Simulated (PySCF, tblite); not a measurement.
Isomers of C6H8N2. Computed with GFN2-xTB (tblite): harmonic, unscaled wavenumbers at the GFN2-xTB geometry, gas phase. This tight-binding method is rough: wavenumbers can miss measured ones by several per cent, in bad cases by 10 to 20. One conformer each.

Electronic energies: PBE0/pcSseg-1 single points on the GFN2-xTB geometries (PySCF, gas phase).

```csv
SMILES,"electronic energy, lowest = 0 (kcal/mol)"
Cc1ccnnc1C,0.9
C=C/C=N\N=C\C=C,52.1
Cc1ccc(C)nn1,0.0
C#C[C@H](C#N)CCN,45.2
Cc1cnncc1C,2.0
C=CC(C=C)=NN=C,58.3
```

How do GFN2-xTB zero-point energies change the relative energies?

```csv
SMILES,ZPE (kcal/mol),of it from modes above 1550 cm⁻¹,electronic (kcal/mol),"with ZPE, lowest = 0 (kcal/mol)",lowest mode (cm⁻¹),rings
Cc1ccc(C)nn1,80.1,37.0,0.0,0.0,77,1
Cc1ccnnc1C,80.5,37.0,0.9,1.2,119,1
Cc1cnncc1C,80.6,34.7,2.0,2.5,113,1
C#C[C@H](C#N)CCN,79.4,44.5,45.2,44.5,54,0
C=C/C=N\N=C\C=C,78.0,44.7,52.1,49.9,55,0
C=CC(C=C)=NN=C,77.7,44.9,58.3,55.8,47,0
```

The zero-point energies span 2.9 kcal/mol, from `C=CC(C=C)=NN=C` to `Cc1cnncc1C`. The order is unchanged.

And how do the electronic energies of GFN2-xTB itself compare?

`Cc1ccc(C)nn1` 0.0; `Cc1ccnnc1C` 0.1; `Cc1cnncc1C` 0.4; `C#C[C@H](C#N)CCN` 60.7; `C=C/C=N\N=C\C=C` 51.0; `C=CC(C=C)=NN=C` 55.3 kcal/mol, lowest = 0. Against the energies above, taken from the same isomer `Cc1ccc(C)nn1`, the largest difference is 15.5 kcal/mol.

What do entropy and thermal enthalpy add at 298.15 K and 1 bar (rigid rotor, harmonic oscillator, one conformer each)?

```json
{"SMILES": "Cc1ccc(C)nn1", "point group": "C2v", "symmetry number": "2", "S (cal/(mol K))": "86.4", "H − H(0) (kcal/mol)": "5.61", "ZPE + H − H(0) − TS (kcal/mol)": "60.0"}
{"SMILES": "Cc1ccnnc1C", "point group": "Cs", "symmetry number": "1", "S (cal/(mol K))": "85.1", "H − H(0) (kcal/mol)": "5.41", "ZPE + H − H(0) − TS (kcal/mol)": "60.5"}
{"SMILES": "Cc1cnncc1C", "point group": "C2v", "symmetry number": "2", "S (cal/(mol K))": "84.0", "H − H(0) (kcal/mol)": "5.43", "ZPE + H − H(0) − TS (kcal/mol)": "61.0"}
{"SMILES": "C#C[C@H](C#N)CCN", "point group": "C1", "symmetry number": "1", "S (cal/(mol K))": "93.8", "H − H(0) (kcal/mol)": "6.39", "ZPE + H − H(0) − TS (kcal/mol)": "57.8"}
{"SMILES": "C=C/C=N\\N=C\\C=C", "point group": "C1", "symmetry number": "1", "S (cal/(mol K))": "92.2", "H − H(0) (kcal/mol)": "6.15", "ZPE + H − H(0) − TS (kcal/mol)": "56.6"}
{"SMILES": "C=CC(C=C)=NN=C", "point group": "C1", "symmetry number": "1", "S (cal/(mol K))": "93.6", "H − H(0) (kcal/mol)": "6.29", "ZPE + H − H(0) − TS (kcal/mol)": "56.0"}
```

Wall time of the runs with 16 atoms in the input, where recorded: PBE0/pcSseg-1 NMR shielding in PySCF (6 runs), 22 s to 1.7 min each. They ran on one thread of Arm Neoverse V1 or Arm Neoverse V2 (where recorded). The times give a sense of scale. Some hosts were shared with other jobs, which can slow a run.
